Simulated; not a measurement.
Ra50+, 38 electrons, occupied as [Kr] 4d2. All-electron calculation, Dirac Kohn-Sham, relativistic LDA (MacDonald-Vosko exchange, VWN5 correlation), spin-unpolarised, spherical densities, finite nucleus; open shells fill j = l - 1/2 first; Fermi nuclear charge, rms radius 5.7211 fm. Program: a radial shooting solver on a logarithmic mesh with Libxc functionals. Some entries of the table are withheld. Estimate them.

| orbital | occ. | eigenvalue (eV) | <r> (bohr) | <1/r> (bohr^-1) |
|---|---|---|---|---|
| 1s1/2 | 2 | -105694.1 | 0.01464 | 112.8 |
| 2s1/2 | 2 | -21534.78 | (1) | 28.28 |
| 2p1/2 | 2 | -20857.60 | 0.04941 | 28.23 |
| 2p3/2 | 4 | -17825.96 | 0.05901 | 21.60 |
| 3s1/2 | 2 | (2) | 0.1560 | 10.49 |
| 3p1/2 | 2 | (3) | 0.1466 | 10.40 |
| 3p3/2 | 4 | (4) | 0.1631 | 8.650 |
| 3d3/2 | 4 | -5699.257 | 0.1407 | 8.539 |
| 3d5/2 | 6 | -5549.253 | 0.1456 | 8.170 |
| 4s1/2 | 2 | -3348.002 | 0.3144 | 4.984 |
| 4p1/2 | 2 | (5) | 0.3095 | (6) |
| 4p3/2 | 4 | (7) | 0.3339 | (8) |
| 4d3/2 | 2 | -2770.965 | 0.3203 | 4.190 |
| 4d5/2 | 0 | -2721.856 | 0.3270 | 4.062 |

Answer. 
(1) 2s1/2 <r> (bohr): 0.06070
(2) 3s1/2 eigenvalue (eV): -7195.623
(3) 3p1/2 eigenvalue (eV): -6892.513
(4) 3p3/2 eigenvalue (eV): -6180.735
(5) 4p1/2 eigenvalue (eV): -3213.593
(6) 4p1/2 <1/r> (bohr^-1): 4.909
(7) 4p3/2 eigenvalue (eV): -2979.864
(8) 4p3/2 <1/r> (bohr^-1): 4.306

Run time: the run behind this took 0.13 s of wall time on one thread (processor not recorded).
